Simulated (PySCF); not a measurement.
NMR parameters of GeBr2

GeBr2, Br2Ge, point group C2v.

Geometry (Å), atoms numbered from 1 in this order:
```xyz
3

Ge    0.005   -0.007   -1.004
Br    1.792   -0.018    0.511
Br   -1.797    0.024    0.492
```

GIAO calculations in PySCF 2.14 on the PBE0-D3(BJ)/def2-SVP structure: isolated species, non-relativistic, equivalent atoms averaged; basis pcSseg-1 (pcSseg-2 on Ge).

**Question.** Give the isotropic shieldings (ppm) with B3LYP, PBE, PBE0.

**Answer.** 
```
             atoms               environment  B3LYP   PBE  PBE0
           Br2/Br3      bromine bonded to Ge   1304  1219  1411
               Ge1  germanium bonded to 2 Br    494   507   580
HOMO–LUMO gap (eV)                         –   4.23  2.87  4.62
```

**Question.** And the chemical shifts, against references computed in the same way?

**Answer.** 
| atoms | nucleus, reference | B3LYP | PBE | PBE0 |
| --- | --- | --- | --- | --- |
| Br2/Br3 | 79Br, HBr | 1241 | 1333 | 1174 |

**Question.** Which part of the shielding of Br2/Br3 depends on the functional?

**Answer.** Diamagnetic: B3LYP 3123, PBE 3122, PBE0 3122 ppm; paramagnetic: B3LYP -1819, PBE -1903, PBE0 -1711 ppm. The diamagnetic part, set mainly by inner electrons, hardly moves; the paramagnetic part goes with low-lying magnetically allowed excitations and carries the spread.

Relativistic effects, spin–orbit coupling among them, are left out; they matter for Br, Ge and for the light atoms bonded to it.

Wall times with 3 atoms in the input: B3LYP/pcSseg-1 Ge:pcSseg-2 NMR shielding, 12 s; PBE0/pcSseg-1 Ge:pcSseg-2 NMR shielding, 14 s; PBE/pcSseg-1 Ge:pcSseg-2 NMR shielding, 14 s. They ran on one thread (processor not recorded). The times give a sense of scale, and aren't a controlled comparison.
